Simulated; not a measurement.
Results at the PBE0-D4/def2-TZVP geometry: HOMO–LUMO gap (B3LYP/def2-TZVPP) 6.47 eV; LUMO energy (B3LYP/def2-TZVPP) -0.22 eV; HOMO energy (PBE0/def2-TZVPP) -6.93 eV.

Each molecule was computed in one conformer, which needn't be the lowest.

(1) Which molecule gave them?
A. `CBS[SiH2]C`
B. `NB[Se][SiH3]`
C. `C/N=C(/F)Cl`
D. `CB[CH2][SbH2]`

Results:

(1) B. The others give `CB[CH2][SbH2]`: 6.17, -0.93, -7.27; `C/N=C(/F)Cl`: 7.77, -0.40, -8.42; `CBS[SiH2]C`: 6.45, -1.11, -7.80.

B3LYP here is the variant with VWN-RPA as its local correlation; programs differ in this.

Wall-clock time of a run on species here: PBE0-D4/def2-TZVP vibrational analysis, 4.5 min. It ran on 4 threads (processor not recorded). Development build of the program.
